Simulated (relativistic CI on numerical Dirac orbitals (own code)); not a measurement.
**Slater and spin-orbit integrals, Ts¹⁶⁺**

Method of calculation: Dirac-Coulomb-Breit CI, separate exchange-only KLI orbitals for each configuration, a model potential for QED, unscaled Slater integrals (own radial code, finite nucleus).

Slater integrals F^k, G^k are unscaled and averaged over j, outside the closed core [Xe] 4f14 5d10; ζ comes from projecting the Hamiltonian with its Breit term on Σ l·s of the shell.

- 5f14 6s2 6p6 6d: ζ(6d) = 28864 cm⁻¹; <r>(6d) = 1.133, <r^2>(6d) = 1.425 (bohr units).
- 5f14 6s2 6p6 6f: ζ(6f) = 3643.5 cm⁻¹; <r>(6f) = 1.392, <r^2>(6f) = 2.164 (bohr units).
- 5f14 6s2 6p5 6d2: ζ(6p) = 429960, F^2(6d,6d) = 95465, F^4(6d,6d) = 66438, F^2(6p,6d) = 97621, G^1(6p,6d) = 108440, G^3(6p,6d) = 70608, ζ(6d) = 29566 cm⁻¹; <r>(6p) = 0.9448, <r^2>(6p) = 0.9966, <r>(6d) = 1.13, <r^2>(6d) = 1.42 (bohr units).

**Question.** Give the Racah parameters of the d shell in 5f14 6s2 6p5 6d2.

**Answer.** B = F²/49 − 5F⁴/441 = 1195 cm⁻¹ and C = 35F⁴/441 = 5273 cm⁻¹.

Averages of the first 10 configurations, taken without configuration mixing, which lowers the lowest level and can move excited configurations by several eV; other configurations of the list can lie among them:

```csv
Configuration,Parity,States,Average energy above the lowest level (eV)
5f14 6s2 6p6 6d,even,10,6.0
5f14 6s2 6p6 7s,even,2,40.5
5f14 6s2 6p6 6f,odd,14,85.2
5f14 6s2 6p5 6d2,odd,270,104.4
5f14 6s2 6p6 7p,odd,6,79.6
5f14 6s2 6p6 5g,even,18,81.9
5f14 6s2 6p6 6g,even,18,150.8
5f14 6s2 6p5 6d 6f,even,840,183.2
5f14 6s2 6p6 7d,even,10,120.3
5f14 6s 6p6 6d2,even,90,211.1
```

Time and hardware: the calculation behind this took 2.8 s on one thread of Arm Neoverse N1. The host was shared with other jobs, which can slow a run.
